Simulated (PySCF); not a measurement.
# C2H7ClSi

The system: C2H7ClSi, a small molecule; neutral, singlet. The structure, one conformer, was relaxed in the gas phase by PBE0-D3(BJ)/def2-SVP. No frequency run checks that it is a minimum.

SMILES: C[SiH](C)Cl

```xyz
11

Si   -0.414    0.541   -0.034
C     1.406    0.655    0.371
C    -0.998   -1.226   -0.180
Cl   -0.733    1.485   -1.867
H    -1.224    1.285    0.975
H     1.606    0.220    1.364
H     1.739    1.703    0.381
H     2.005    0.111   -0.375
H    -2.075   -1.272   -0.398
H    -0.460   -1.742   -0.991
H    -0.811   -1.772    0.759
```
Atoms count from 1 in this order.

Shieldings: GIAO PBE0/pcSseg-2. Shifts are against computed references at the same level: C TMS (σ 184.1 ppm), H TMS (σ 31.24 ppm), Si TMS (σ 341.3 ppm). Core levels by delta-SCF with SCAN, pcX-2 on the ionised atom and pcseg-1 elsewhere, spin-free X2C (2p3/2 is the spin-free 2p value less a third of a first-order spin-orbit splitting); from the vacuum level, for chosen atoms.

(1) Give the shieldings and core levels atom by atom.

(2) By CAM-B3LYP/def2-SVPD (TDDFT singlets, Tamm-Dancoff triplets, ionisation by delta-SCF), where does absorption start, and what does vertical ionisation take?

Answers

(1) 
| atoms | bonded to | σ (ppm) | δ (ppm) | core level (eV) |
| --- | --- | --- | --- | --- |
| Si1 | 2 C + 1 Cl + 1 H | 324.9 | 16.4 | 2p3/2 107.35 |
| C2 C3 | 1 Si + 3 H | 181.5 | 2.6 | 1s 290.49 |
| Cl4 | 1 Si | 940.7 | - | 2p3/2 205.56 |
| H5 | 1 Si | 25.99 | 5.25 | - |
| H6 H7 H8 | 1 C | 30.85 | 0.40 | - |
| H9 H10 H11 | 1 C | 30.85 | 0.40 | - |

Values are those of this one static structure, with the three H of a rotating XH3 group averaged; atoms that internal rotation interchanges would show their mean in an NMR spectrum.

(2) The lowest singlet lies at 7.96 eV (f 0.023), the strongest of the first 6 at 8.24 eV (f 0.099), the lowest triplet at 7.50 eV; vertical ionisation takes 10.84 eV.

Run times: 3 timed runs behind this (inputs of 11 atoms) took 15 to 49 s of wall time each, on one thread of Arm Neoverse V2. For example: PBE0/pcSseg-2 NMR shielding, 24 s; TDDFT CAM-B3LYP/def2-SVPD, 49 s. Each time covers all that its run computed. The hosts were shared with other jobs.
